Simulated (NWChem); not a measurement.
System: GaH3OF2; SMILES of its parts O.[F][GaH][F]

Here is an NWChem input.

```
start job
memory heap 200 mb stack 900 mb global 1100 mb
geometry units angstroms noautoz
  Ga    -0.290103     0.000404    -0.336989
  H     -0.776962     0.001204    -1.810758
  F     -0.309166    -1.460693     0.678779
  F     -0.304354     1.461563     0.678770
  O      1.821578    -0.003104    -0.097613
  H      1.861230    -0.782432     0.492736
  H      1.863845     0.776031     0.492735
end
basis spherical
  * library 6-31g*
end
dft
  xc kt2
  iterations 150
  mulliken
end
task dft energy
```

The geometry was optimised at B3LYP/6-31G* (spherical d).

Question: What results follow from this input? (KT2/6-31G* (spherical d).) Quantities: energy (Ha); highest occupied level (eV); orbital gap (eV); dipole (D).

Answer: energy (Ha): -2213.10
highest occupied level (eV): -7.81
orbital gap (eV): 6.72
dipole (D): 2.51
